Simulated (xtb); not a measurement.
C₂H₂F, doublet, geometry from GFN2-xTB; GFN2-xTB run with xtb.

A correct input:

Input for xtb:
```
$ xtb mol.xyz --gfn 2 --chrg 0 --uhf 1 --json

# file mol.xyz
5

C      0.01269615     0.41171885    -0.01137087
C      1.19873388    -0.11100266    -0.02785296
F     -1.19104254    -0.12604551     0.03401395
H      1.37985501    -1.18518672    -0.00369633
H      2.07094770     0.51529918    -0.06708620
```

It converges to -9.89385 Eh.

Edit:
```diff
-$ xtb mol.xyz --gfn 2 --chrg 0 --uhf 1 --json
+$ xtb mol.xyz --gfn 2 --chrg 0 --uhf 2 --json
```

### Question
What does the program do after this edit?

### Answer
--uhf was given the multiplicity, not the number of unpaired electrons. The program accepts it and gives the same energy as the correct input, -9.89385 Eh, so here the slip does no harm.

Edit:
```diff
 # file mol.xyz
-5
+4
-H      1.37985501    -1.18518672    -0.00369633
```

### Question
Predict the outcome of the edited job.

### Answer
The line of atom 4 (H) was lost. The run ends without an error, but with the wrong result: -9.39172 Eh against -9.89385 Eh for the correct input (315.1 kcal/mol). What was computed is C₂HF, run as a closed shell despite --uhf 1. The gap hardly moves (3.75 eV in place of 3.76 eV); the sign is the gradient norm, 0.172 Eh/bohr in place of 0.000 Eh/bohr.

Edit:
```diff
-$ xtb mol.xyz --gfn 2 --chrg 0 --uhf 1 --json
+$ xtb mol.xyz --gfn 2 --chrg 1 --uhf 1 --json
```

### Question
What happens when this is run?

### Answer
The charge was typed as 1. The cation has an even number of electrons and is run as a closed shell despite --uhf 1. The run ends without an error, but with the wrong result: -9.38071 Eh against -9.89385 Eh for the correct input (322.0 kcal/mol). Signs: gap 2.10 eV in place of 3.76 eV; gradient norm 0.155 Eh/bohr in place of 0.000 Eh/bohr.

Edit:
```diff
-C      0.01269615     0.41171885    -0.01137087
-C      1.19873388    -0.11100266    -0.02785296
-F     -1.19104254    -0.12604551     0.03401395
-H      1.37985501    -1.18518672    -0.00369633
-H      2.07094770     0.51529918    -0.06708620
+C     0.02399225    0.77803587   -0.02148783
+C     2.26527873   -0.20976463   -0.05263447
+F    -2.25074420   -0.23819149    0.06427705
+H     2.60754806   -2.23967831   -0.00698505
+H     3.91352397    0.97377432   -0.12677454
```

### Question
What happens when this is run?

### Answer
Coordinates in bohr were typed where the program reads ångström. The run ends without an error, but with the wrong result: -9.25535 Eh against -9.89385 Eh for the correct input (400.7 kcal/mol). Signs: gap 0.31 eV in place of 3.76 eV; gradient norm 0.094 Eh/bohr in place of 0.000 Eh/bohr.
